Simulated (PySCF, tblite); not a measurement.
Isomers of C3H6N2Si, one GFN2-xTB conformer each. Single-point energies are computed at PBE0/pcSseg-1 (PySCF, gas phase, no added dispersion term), electronic only.

```csv
SMILES,GFN2-xTB relative energy (kcal/mol)
C#C[Si@H](N)N=C,0.0
N#C[SiH]1CNC1,10.9
```

Conformers: `[CH:1]#[C:2][Si@H:3]([NH2:4])[N:5]=[CH2:6]` with C2–Si3–N4–H -86° and 55°, C2–Si3–N5–C6 -15°; `[N:1]#[C:2][SiH:3]1[CH2:4][NH:5][CH2:6]1` with C2–Si3–C4–N5 126°, Si3–C4–N5–C6 -20°, C4–N5–C6–Si3 20°, C2–Si3–C6–N5 -126°.

Task: What does PBE0/pcSseg-1 give for the same structures?

Result: 
| SMILES | PBE0/pcSseg-1 E (Eh) | PBE0/pcSseg-1 (kcal/mol) | GFN2-xTB (kcal/mol) | point group |
| --- | --- | --- | --- | --- |
| C#C[Si@H](N)N=C | -516.45134 | 0.0 | 0.0 | C1 |
| N#C[SiH]1CNC1 | -516.45010 | 0.8 | 10.9 | Cs |

Both levels put the same isomer lowest. As drawn, the lower has a C≡C bond and a C=N bond, which the higher lacks; the higher has a four-membered ring and a C≡N group, which the lower lacks. Neighbours under 2.5 kcal/mol apart (C#C[Si@H](N)N=C and N#C[SiH]1CNC1) can change places with a better method, another conformer or zero-point energy.

Task: Which frontier levels, dipoles and rotational constants go with these structures?

Result: 
```tsv
SMILES	HOMO (eV, PBE0/pcSseg-1)	LUMO (eV)	dipole (D)	A, B, C (MHz)
C#C[Si@H](N)N=C	-6.93	-0.82	2.08	3420, 2485, 1580
N#C[SiH]1CNC1	-6.77	-1.09	2.69	6996, 1746, 1655
```

Task: What happens when harmonic zero-point energies from GFN2-xTB frequencies are added?

Result: 
```json
{"SMILES": "C#C[Si@H](N)N=C", "ZPE (kcal/mol)": "51.1", "electronic (kcal/mol)": "0.0", "with ZPE (kcal/mol)": "0.0"}
{"SMILES": "N#C[SiH]1CNC1", "ZPE (kcal/mol)": "53.9", "electronic (kcal/mol)": "0.8", "with ZPE (kcal/mol)": "3.6"}
```

The zero-point energies span 2.8 kcal/mol. The order is unchanged.

Wall times with 12 atoms in the input: PBE0/pcSseg-1 NMR shielding in PySCF (2 runs), 30 to 32 s each. They ran on one thread of Arm Neoverse N1. Each time covers all that its run computed. The hosts were shared with other jobs.
